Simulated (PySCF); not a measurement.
# [Tl(OCH3)2]−: one run

[Tl(OCH3)2]− (singlet). PySCF 2.14.0, RKS B3LYP, Tl def2-SVP with ECP60, O def2-SVP, C def2-SVP, H def2-SVP; non-relativistic Hamiltonian with scalar-relativistic core potentials where named; density fitting; no spin-orbit coupling. Purpose: singlet excitations, Tamm-Dancoff B3LYP.

```python
mol = gto.M(atom='''
Tl     0.00000     0.00000    -0.49150
O      1.77073     0.06935     0.94054
C      1.89540     0.06222     2.29589
H      2.90245    -0.31084     2.64302
H      1.79927     1.07396     2.78371
H      1.15680    -0.57713     2.84745
O     -1.77073    -0.06935     0.94054
C     -1.89540    -0.06223     2.29589
H     -2.90245     0.31084     2.64302
H     -1.79927    -1.07397     2.78371
H     -1.15680     0.57713     2.84745''',
    basis={'Tl': 'def2-SVP', 'O': 'def2-SVP', 'C': 'def2-SVP', 'H': 'def2-SVP'},
    ecp={'Tl': 'def2-SVP'},
    charge=-1, spin=0)
mf = dft.RKS(mol, xc='B3LYP')
mf.grids.atom_grid = (50, 194)
mf = mf.density_fit()  # fitting sets: Tl def2-universal-JKFIT, O def2-universal-JKFIT, C def2-universal-JKFIT, H def2-universal-JKFIT
mf.conv_tol = 1e-08; mf.max_cycle = 55
mf.kernel(dm0)  # dm0: converged density of the relaxed state
td = mf.TDA(); td.nstates = 8; td.kernel()
```

Run from Python with OMP_NUM_THREADS=2; the lines above give its settings. Where DIIS fails, smearing, a level shift and second-order steps follow.
It took 41 s on 2 threads of Arm Neoverse V1, with other jobs on the host, from an already converged density.

(1) Where do the frontier levels lie, over both spins?

(2) What are the Mulliken charges and spins?

(3) Which singlet excitations follow (Tamm-Dancoff, 8 states)?

The geometry was relaxed with B3LYP (Tl def2-SVP with ECP60, O def2-SVP, C def2-SVP, H def2-SVP).

Results:

(1) HOMO -1.03 eV, LUMO 3.36 eV. 

(2) 
| atom | charge (e) | spin (e) |
| --- | --- | --- |
| Tl1 | 0.145 | 0.000 |
| O2 | -0.569 | 0.000 |
| C3 | 0.249 | 0.000 |
| H4 | -0.102 | 0.000 |
| H5 | -0.087 | 0.000 |
| H6 | -0.065 | 0.000 |
| O7 | -0.569 | 0.000 |
| C8 | 0.249 | 0.000 |
| H9 | -0.102 | 0.000 |
| H10 | -0.087 | 0.000 |
| H11 | -0.065 | 0.000 |

(3) 
| state | eV | oscillator strength |
| --- | --- | --- |
| 1 | 3.41 | 0.0001 |
| 2 | 3.64 | 0.0404 |
| 3 | 3.78 | 0.0302 |
| 4 | 4.09 | 0.0304 |
| 5 | 4.76 | 0.0000 |
| 6 | 5.00 | 0.0010 |
| 7 | 5.03 | 0.0000 |
| 8 | 5.08 | 0.0036 |
For an anion in a basis without diffuse functions, states above the detachment energy aren't bound: they are resonances at best, or continuum confined by the basis.
Functionals without range separation put charge-transfer states too low; the basis has no diffuse functions.
